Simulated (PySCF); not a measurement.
Vertical excitations of a molecule C₃H₂F₂O₂ from TDDFT-PBE/def2-SVPD (PySCF), as energy in eV (oscillator strength): 6.48 (0.009), 7.01 (0.000), 7.16 (0.020), 7.32 (0.404), 8.02 (0.000), 8.24 (0.001), 8.29 (0.032), 8.32 (0.019), 8.49 (0.025), 8.73 (0.000). Lowest triplet (TDA): 4.77 eV. The structure is a stationary point at TPSSh-D3(BJ)/def2-SVP. The values are those of a single conformer.

### Question
Identify the compound among the candidates.
A) FC1=C(F)OCO1
B) FC1(F)OC=CO1
C) FC(F)=C1OCO1
D) C=C1OC(F)(F)O1

### Answer
D, C=C1OC(F)(F)O1
